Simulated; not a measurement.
All-electron atom: Zr10+ in [Ar] 3d8 4s2 4f2 (not the ground configuration).

All-electron calculation, scalar-relativistic Kohn-Sham, BLYP, spin-polarised, spherical densities, finite nucleus; open shells are filled with parallel spins first (spin-orbit coupling, left out, can overturn this in heavy ions); Fermi nuclear charge, rms radius 4.2694 fm. Program: a radial shooting solver on a logarithmic mesh with Libxc functionals.

Energy parts (hartree):
part                       energy
total                 -3549.03232
kinetic                3650.96588
electron-nucleus      -8298.63368
Hartree                1204.90683
exchange-correlation   -106.27135

Orbitals (lengths in bohr, moments of r in powers of bohr; <r^-3> diverges for s and p1/2):
orbital  occ.  eigenvalue (hartree)      <r^4>  <r^-3>      <r>
1s up       1             -664.3919  8.870e-06       -  0.03707
1s down     1             -664.3915  8.869e-06       -  0.03707
2s up       1             -99.92734   0.001663       -   0.1625
2s down     1             -99.81172   0.001659       -   0.1623
2p up       3             -90.13321   0.001193    2158   0.1415
2p down     3             -90.04639   0.001188    2161   0.1414
3s up       1             -23.10088    0.08067       -   0.4478
3s down     1             -22.93320    0.08102       -   0.4483
3p up       3             -19.89863    0.08706   371.6   0.4477
3p down     3             -19.72944    0.08754   369.7   0.4483
3d up       5             -14.73131    0.08742   50.06   0.4259
3d down     3             -14.54536    0.08842   49.88   0.4269
4s up       1              -8.23741      2.011       -    1.031
4s down     1              -8.09983      2.025       -    1.031
4f up       2              -4.09151      6.322   1.193    1.327
4f down     0              -3.97277      6.790   1.163    1.346

The highest occupied level is 4f up at -111.34 eV. The spin density at the nucleus is -3.071 e/bohr^3 (1s -0.204, 2s -5.567, 3s 2.834, 4s -0.134).

The calculation behind this took 0.24 s (wall time) on one thread (processor not recorded).
